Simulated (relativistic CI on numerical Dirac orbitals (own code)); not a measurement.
Radial parameters of Ac³⁴⁺

Computed by Dirac-Coulomb-Breit CI, orbitals from a KLI potential per configuration, model QED, unscaled Slater integrals (own radial code, finite nucleus).

Slater integrals F^k, G^k are unscaled and averaged over j, outside the closed core [Ar] 3d10; ζ comes from projecting the Hamiltonian with its Breit term on Σ l·s of the shell.

- 4s²4p⁶4d¹⁰4f⁹: F^2(4f,4f) = 307290, F^4(4f,4f) = 200160, F^6(4f,4f) = 146320, ζ(4f) = 23435 cm⁻¹; <r>(4f) = 0.3407, <r^2>(4f) = 0.1332 (bohr units).
- 4s²4p⁶4d⁹4f¹⁰: ζ(4d) = 126320, F^2(4f,4f) = 306840, F^4(4f,4f) = 199840, F^6(4f,4f) = 146080, F^2(4d,4f) = 280910, F^4(4d,4f) = 182640, G^1(4d,4f) = 297500, G^3(4d,4f) = 201820, G^5(4d,4f) = 147260, ζ(4f) = 23265 cm⁻¹; <r>(4d) = 0.3565, <r^2>(4d) = 0.1456, <r>(4f) = 0.3411, <r^2>(4f) = 0.1335 (bohr units).
- 4s²4p⁶4d¹⁰4f⁷5s²: F^2(4f,4f) = 312550, F^4(4f,4f) = 203810, F^6(4f,4f) = 149060, ζ(4f) = 24312 cm⁻¹; <r>(4f) = 0.3359, <r^2>(4f) = 0.1293 (bohr units).

Averages of the first 7 configurations, taken without configuration mixing, which lowers the lowest level and can move excited configurations by several eV; other configurations of the list can lie among them:

```tsv
Configuration	Parity	States	Average energy above the lowest level (eV)
4s²4p⁶4d¹⁰4f⁹	odd	2002	34.2
4s²4p⁶4d⁹4f¹⁰	even	10010	369.9
4s²4p⁶4d¹⁰4f⁷5s²	odd	3432	473.3
4s²4p⁵4d¹⁰4f¹⁰	odd	6006	710.8
4s4p⁶4d¹⁰4f¹⁰	even	2002	1002.2
4p⁶4d¹⁰4f¹¹	odd	364	1973.5
4p⁶4d¹⁰4f¹⁰5s	even	2002	2188.5
```

The run behind this took 0.99 s of wall time on one thread (processor not recorded).
